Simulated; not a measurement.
Reactions of `[CH3][AlH][S]C`.

Isolated molecules relaxed with PBE0-D4/def2-TZVP; ΔE leaves out vibrations. CCSD(T)/CBS is the MP2 limit (def2-TZVPP, def2-QZVPP) plus CCSD(T) − MP2 in def2-TZVPP, frozen cores. This one scheme is used for every species, atoms too. No spin–orbit coupling; open shells (•) take unrestricted orbitals. Each species was taken in one conformer, which may not be the lowest.

| reaction | MP2/CBS(def2) (kJ/mol) |
| --- | --- |
| `[CH3][AlH][S]C` → `[CH2]` (triplet) + `[CH3][AlH][SH]` | 427 |
| `[CH3][AlH][S]C` → `[CH3][Al][S]C`• + H• | 357 |
| `[CH3][AlH][S]C` + `[SiH3]N[SiH3]` → `[CH3][AlH][N]([SiH3])[SiH3]` + CH₃SH | 5 |
| `[CH3][AlH][S]C` + `N[SiH2]CF` → `C[S][AlH][CH2]F` + `C[SiH2]N` | 7 |
| `[CH3][AlH][S]C` + HCl → `C[S][AlH][Cl]` + CH₄ | -176 |
| `[CH3][AlH][S]C` + `CC(C)OB(F)S` → `C[S][Al]([CH3])[F]` + `CC(C)OBS` | -66 |
| `[CH3][AlH][S]C` + `F[SiH2]CS` → `[CH3][AlH][CH2][SiH2]F` + `CSS` | 67 |
| `[CH3][AlH][S]C` + `O[SiH2][SiH2]F` → `C[SiH](F)[SiH2]O` + `[CH3][AlH][SH]` | -72 |
| `[CH3][AlH][S]C` + `C=CB(Cl)Cl` → `C[S][AlH][Cl]` + `C=CB(C)Cl` | -86 |
| `[CH3][AlH][S]C` + `CSCF` → `C[S][AlH][F]` + `CCSC` | -239 |

Task: Give the CCSD(T)/CBS values in the same order. (Estimate.)

Result: the program gave: 413, 370, 4, 6, -171, -61, 67, -72, -87, -229 kJ/mol.

Largest T1 diagnostic: 0.013, for `[CH3][Al][S]C`•.

Wall-clock times of runs on species here (2 to 15 atoms): PBE0-D4/def2-TZVPP single point (26 runs), 0.2 to 25 s each on 2 to 4 threads, plus one NVIDIA H100 GPU for 3 of the runs; PBE0-D4/def2-TZVP vibrational analysis (20 runs), 1.5 s to 11 min each on 2 to 4 threads. They ran on various AMD EPYC, Arm Neoverse and Intel Xeon processors (where recorded). Some hosts and some GPUs were shared, so the times are rough. The program was a development build.
